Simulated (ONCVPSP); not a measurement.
Hardness and transferability of assorted potentials

Generated with ld1.x 7.5 (TM, RRKJ, ultrasoft, PAW), atompaw 4.2 or ONCVPSP 4.0.1. The cutoff is in Ry: for ld1.x and atompaw files where the sum of valence levels is converged to 10 mRy in a Bessel basis, for ONCV files where the hardest occupied wave has 1 mHa per electron of residual kinetic energy. The error is the largest all-electron minus pseudo excitation energy over each file’s own four to seven test configurations (ionisations up to +4, promotions, holes and added fractions of an electron), all of which were solved. The labels leave out finer settings (local radius, basis sizes, second energies), which also bear on the numbers. Spin-polarised tests are not counted. The rows are a selection from randomly drawn settings: files with unsolved tests, undetermined cutoffs or missed reference levels are left out.

A true bound ghost makes a file unfit for plane-wave use even where its test errors are small: the radial tests pick states by their node count and pass the ghost by.

```tsv
element	potential	cutoff (Ry)	largest error (meV)	bound ghosts
N	ONCV, PBE, scalar-relativistic, rc 0.95/1.85/1.90 (spd), local smoothed, core correction yes, reference 2s2 2p3, qcut 5.6/6.4/4.8, projectors 2/3/3	213	+1616	none
P	ONCV, PBEsol, scalar-relativistic, rc 1.00/1.00 (sp), local smoothed, core correction no, reference 2s2 2p6 3s1 3p4, qcut 12/16.5, projectors 2/2	208	-501	none
Cu	ONCV, PBE, scalar-relativistic, rc 1.00/1.35/0.85 (spd), local smoothed, core correction no, reference 3s2 3p6 3d10 4p1, qcut 10.4/10.6/22.4, projectors 2/2/2	304	-1.9	none
Ag	ONCV, PBEsol, scalar-relativistic, rc 1.30/1.30/1.50 (spd), local smoothed, core correction yes, reference 4s2 4p6 4d10 5s1, qcut 11.2/12.2/12.5, projectors 2/2/1	93	-2.0	none
W	ONCV, PBE, scalar-relativistic, rc 2.95/1.60/2.85 (spd), local smoothed, core correction yes, reference 5p6 5d4 6s2, qcut 2/7.2/6.5, projectors 3/2/2	36	-15	s
Hg	ONCV, revPBE, scalar-relativistic, rc 2.20/1.40/2.15 (spd), local smoothed, core correction no, reference 5p6 5d10 6s2, qcut 2.6/8.3/7.1, projectors 2/2/2	49	-39	s
Es	ONCV, revPBE, scalar-relativistic, rc 2.05/1.55/1.55/1.60 (spdf), local smoothed, core correction yes, reference 5f11 6s2 6p6 7s1.5, qcut 6.5/4.2/5.3/12.3, projectors 2/2/2/2	147	-11	s, d
```

Task: Fill in the row for Th: ONCV, PBE, scalar-relativistic, rc 3.36/2.74/4.56/4.56 (spdf), local smoothed, core correction yes, reference 6s2 6p6 6d2 7s2, qcut 3.9/6.2/3.5/2.9, projectors 2/2/2/1.

Result: cutoff 20 Ry, largest error -136 meV, bound ghosts: none.

Task: Fill in the row for Ne: ONCV, PBE, scalar-relativistic, rc 0.65/1.60/1.30 (spd), local smoothed, core correction yes, reference 2s2 2p6, qcut 9.6/7.2/8.5, projectors 2/3/2.

Result: cutoff 424 Ry, largest error +9660 meV, bound ghosts: none.

Task: Fill in the row for Sb: ONCV, PBE, non-relativistic, rc 1.40/1.25/1.30 (spd), local smoothed, core correction no, reference 4s2 4p6 4d10 5s2, qcut 9.3/13.8/11.4, projectors 2/3/2.

Result: cutoff 108 Ry, largest error +7.6 meV, bound ghosts: none.

Run times: 10 timed runs behind this needed 2.7 to 6.8 s of wall time each (median 4.5 s), on one thread (processor not recorded).
